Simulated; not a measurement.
Reaction (formal exchange of groups at a C–O bond): `C[SiH2]NCO` + BH₃ → `BCN[SiH2]C` + H₂O

Program: an electronic-structure code. Geometries: PBE0-D4/def2-TZVP. ΔE: electronic, gas phase. CBS: MP2 limit from def2 TZ/QZ plus the TZ coupled-cluster correction, frozen cores. This one scheme is used for every species. DFT in def2-TZVPP. B3LYP here is the variant with VWN-RPA as its local correlation; programs differ in this. Each species was taken in one conformer, which may not be the lowest.

| level | ΔE (kJ/mol) | difference from CCSD(T)/CBS |
| --- | --- | --- |
| PBE-D4 | -68.1 | -1.5 |
| r2SCAN-D4 | -64.9 | 1.7 |
| PBE0-D4 | -67.0 | -0.4 |
| B3LYP-D4 | -61.1 | 5.5 |
| ωB97X-V | -57.7 | 8.9 |
| ωB97M-V | -63.2 | 3.4 |
| B2PLYP | -59.2 | 7.4 |
| PBE | -66.4 | 0.2 |
| r2SCAN | -64.4 | 2.2 |
| PBE0 | -65.4 | 1.2 |
| B3LYP | -58.3 | 8.3 |
| HF/def2-TZVPP | -43.9 | 22.7 |
| MP2/def2-TZVPP | -64.6 | 2.0 |
| SCS-MP2/def2-TZVPP | -57.0 | 9.6 |
| CCSD/def2-TZVPP | -59.0 | 7.6 |
| CCSD(T)/def2-TZVPP | -59.7 | 6.9 |
| HF/def2-QZVPP | -45.0 | 21.6 |
| MP2/def2-QZVPP | -68.9 | -2.3 |
| SCS-MP2/def2-QZVPP | -61.4 | 5.2 |
| HF/CBS(def2) | -45.1 | 21.5 |
| MP2/CBS(def2) | -71.4 | -4.8 |
| CCSD/CBS(def2) | -65.8 | 0.8 |
| CCSD(T)/CBS | -66.6 | 0 |

Largest T1 diagnostic among the species: 0.011.

In def2-TZVPP, CCSD(T) changes the Hartree–Fock value by −15.8 kJ/mol (the triples alone add −0.7 kJ/mol) and MP2 changes it by −20.7 kJ/mol.

CCSD(T)/CBS has its own doubt, a few kJ/mol and more with outer-core shells, so smaller differences from it don't rank the levels.

Wall times of runs on species here (3 to 15 atoms): B97M-V/def2-TZVPP single point (2 runs), 0.55 to 1.1 s each on 2 threads; PBE0-D4/def2-TZVP vibrational analysis (2 runs), 0.8 to 3.5 s each on 2 threads; wB97X-V/def2-TZVPP single point (4 runs), 0.5 to 11 s each on 2 to 4 threads; CCSD(T)/def2-TZVPP single point (4 runs), 0.3 s to 18 min each on 2 to 4 threads. They ran on Arm Neoverse V1 or Intel Xeon Platinum 8559C (where recorded). Some hosts were shared with other jobs. The program was a development build.
